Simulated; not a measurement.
The numbers below are computed, except where a source is named.
All-electron atom: Md3+ in [Xe] 4f14 5d10 5f12 6p6 6f2 (not the ground configuration).

Code: a radial shooting solver on a logarithmic mesh with Libxc functionals. Model: Dirac Kohn-Sham, PBE, spin-unpolarised, spherical densities, point nucleus; open shells are shared between the two j in proportion to 2j + 1.

Energy parts (hartree):
| part | energy |
|---|---|
| total | -35849.7949 |
| kinetic | 46872.1159 |
| electron-nucleus | -95160.6590 |
| Hartree | 13009.5267 |
| exchange-correlation | -570.7787 |

Orbitals (lengths in bohr, moments of r in powers of bohr; <r^-3> diverges for s and p1/2):
| orbital | occ. | eigenvalue (hartree) | <r^4> | <r^-3> |
|---|---|---|---|---|
| 1s1/2 | 2 | -5376.197 | 1.161e-07 | - |
| 2s1/2 | 2 | -1042.951 | 0.00001496 | - |
| 2p1/2 | 2 | -1007.909 | 8.312e-06 | - |
| 2p3/2 | 4 | -781.1521 | 0.00001881 | 49880 |
| 3s1/2 | 2 | -272.0642 | 0.0005326 | - |
| 3p1/2 | 2 | -256.2856 | 0.0004445 | - |
| 3p3/2 | 4 | -202.7575 | 0.0008033 | 12900 |
| 3d3/2 | 4 | -179.0304 | 0.0004957 | 2317 |
| 3d5/2 | 6 | -168.8522 | 0.0005825 | 1678 |
| 4s1/2 | 2 | -74.19210 | 0.01034 | - |
| 4p1/2 | 2 | -66.92139 | 0.01030 | - |
| 4p3/2 | 4 | -52.32488 | 0.01736 | 3584 |
| 4d3/2 | 4 | -41.16793 | 0.01725 | 616.7 |
| 4d5/2 | 6 | -38.59819 | 0.01976 | 432.9 |
| 4f5/2 | 6 | -23.89466 | 0.01815 | 112.8 |
| 4f7/2 | 8 | -23.17664 | 0.01936 | 104.2 |
| 5s1/2 | 2 | -18.47686 | 0.1668 | - |
| 5p1/2 | 2 | -15.47327 | 0.1922 | - |
| 5p3/2 | 4 | -11.66076 | 0.3277 | 929.9 |
| 5d3/2 | 4 | -7.34112 | 0.4941 | 138.1 |
| 5d5/2 | 6 | -6.77831 | 0.5751 | 95.00 |
| 6p1/2 | 2 | -3.03059 | 5.221 | - |
| 6p3/2 | 4 | -2.35057 | 9.624 | 159.5 |
| 5f5/2 | 5.14286 | -1.99296 | 2.359 | 14.58 |
| 5f7/2 | 6.85714 | -1.90438 | 2.620 | 13.13 |
| 6f5/2 | 0.857143 | -0.48579 | 435.1 | 0.6669 |
| 6f7/2 | 1.14286 | -0.48172 | 452.5 | 0.6314 |

The highest occupied level is 6f7/2 at -13.108 eV. The density falls to 0.001 e/bohr^3 at r = 5.11 bohr.

The calculation behind this needed 0.29 s of wall time on one thread (processor not recorded).
